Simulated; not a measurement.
Results of a calculation; reference values are marked as such.
Problem. The mean radii <r> (bohr) of the occupied orbitals of an atom or ion are listed with their occupations. Level of theory: scalar-relativistic Kohn-Sham, PBE, spin-polarised, spherical densities, finite nucleus; Fermi nuclear charge, rms radius of each element as measured or else 0.836 A^(1/3) + 0.57 fm (a radial shooting solver on a logarithmic mesh with Libxc functionals).

orbital  occ.      <r>
1s down     1  0.01105
1s up       1  0.01105
2s up       1  0.04635
2s down     1  0.04635
2p up       3  0.04520
2p down     3  0.04520
3s up       1   0.1202
3s down     1   0.1202
3p up       3   0.1279
3p down     3   0.1279
3d up       5   0.1173
3d down     5   0.1173
4s up       1   0.2572
4s down     1   0.2572
4p up       3   0.2835
4p down     3   0.2835
4d up       5   0.2927
4d down     5   0.2927
4f up       7   0.2805
4f down     7   0.2805
5s up       1   0.5155
5s down     1   0.5155
5p up       3   0.5894
5p down     3   0.5895
5d up       5   0.6746
5d down     5   0.6745
6s up       1    1.107
6s down     1    1.105
6p up       3    1.385
6p down     3    1.380
5f up       7   0.8927
5f down     7   0.8897
6d up       1    1.954

Name the element and its charge. Open shells, if any, are filled with parallel spins first.

Solution. Z = 105, dubnium, charge +4: Db4+ in [Rn] 5f14 6d1. The 1s radius gives Z: for a bare nucleus <r> = (2 gamma + 1)/(2Z) with gamma = sqrt(1 - (Z/c)^2), 0.01088 bohr for Z = 105, and screening makes it slightly larger (0.01105 here). The occupations add up to 101, and the charge is Z minus that.

Timing: the run behind this took 0.41 s on one thread (processor not recorded).
